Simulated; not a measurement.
Which is lower?

The two ends of one reaction step of C2H8BN, closed shell (PBE0-D4/def2-TZVP).

A:

B1  (0.147, -0.114, 0.037)
N2  (1.231, -0.955, 0.311)
C3  (-1.323, -0.642, 0.257)
H4  (-1.858, -0.007, 0.971)
C5  (0.410, 1.350, -0.487)
H6  (1.125, -1.897, 0.646)
H7  (2.189, -0.673, 0.189)
H8  (-1.380, -1.672, 0.621)
H9  (-1.896, -0.586, -0.675)
H10  (1.468, 1.603, -0.601)
H11  (-0.075, 1.506, -1.457)
H12  (-0.037, 2.088, 0.188)
(Å)

B:

| atom | x (Å) | y (Å) | z (Å) |
| --- | --- | --- | --- |
| B1 | -0.2674 | 0.0290 | -0.0199 |
| N2 | 0.8724 | -0.9575 | 0.5669 |
| C3 | -1.5945 | -0.4224 | 0.2289 |
| H4 | 0.4064 | -1.7378 | 1.0211 |
| C5 | 0.3689 | 1.2816 | -0.7424 |
| H6 | 1.4782 | -1.3226 | -0.1645 |
| H7 | 1.4684 | -0.4939 | 1.2488 |
| H8 | -1.8407 | -1.3416 | 0.7617 |
| H9 | -2.4726 | 0.1255 | -0.0996 |
| H10 | 0.9865 | 1.8976 | -0.0747 |
| H11 | 1.0101 | 1.0108 | -1.5921 |
| H12 | -0.4158 | 1.9314 | -1.1344 |

Program: an electronic-structure code. Basis: def2-TZVPP. Cores are frozen in the correlated methods. B3LYP uses VWN-RPA correlation.

Task: Which structure is lower at CCSD(T), and by how much? (Judge from chemistry; the value comes from the calculation.)

Result: By the calculation: A, by 2.138 eV (electronic energy, against the other). By their contacts, A is C₂H₈BN ([CH3][B]([CH3])[NH2]) and B is C₂H₈BN ([CH2][B]([CH3])[NH3]).

All methods give the same order:

```csv
method,E(B) − E(A) (eV)
SPW92,2.060
PBE-D4,2.090
BLYP-D4,2.117
r2SCAN-D4,2.179
B97M-V,2.206
PBE0-D4,2.175
B3LYP-D4,2.189
r2SCAN0-D4,2.227
BHLYP-D4,2.288
CAM-B3LYP-D4,2.247
wB97X-V,2.259
wB97M-V,2.187
B2PLYP,2.190
PBE-QIDH,2.215
RPA on PBE,2.125
HF,2.416
MP2,2.155
CCSD,2.194
CCSD(T),2.138
```

T1 diagnostic: at most 0.011.

Labels in which every atom is bracketed show which atoms are joined, not bond orders.

For scale, one of the runs: CCSD(T)/def2-TZVPP, 236 basis functions, launched by `dft run in.yaml --threads 4 --pin off --events-out ev --progress --plain --max-ram 9574MiB`. Time: 95 s of wall clock on 4 CPU threads of an Intel Xeon; the host was shared. Peak host memory: 4.5 GiB.
